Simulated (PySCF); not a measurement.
CLiN, neutral, multiplicity 1. Atoms are numbered in the order given.

```xyz
3

Li     0.0000     0.0000    -2.0573
C      0.0000     0.0000    -0.1497
N      0.0000     0.0000     1.0100
```

Geometry optimised at B3LYP-D3(BJ)/def2-TZVPD.

All values below come from r2SCAN/def2-TZVPD in PySCF.

Mulliken values depend strongly on the basis, most of all with diffuse functions as here. ESP charges are fitted to the potential on shells at 1.4 to 2.0 van der Waals radii. Atomic charges (e):

| atom | Mulliken | ESP fit | IAO | meta-Löwdin |
|---|---|---|---|---|
| Li1 | 0.96 | 0.79 | 0.81 | … |
| C2 | -0.64 | -0.49 | -0.50 | … |
| N3 | -0.32 | -0.30 | -0.31 | … |

Q: Fill in the missing entries. (The exact figures need the calculation; the answer reports its results.)

A: 
- Li1, meta-Löwdin: 0.77
- C2, meta-Löwdin: -0.49
- N3, meta-Löwdin: -0.28
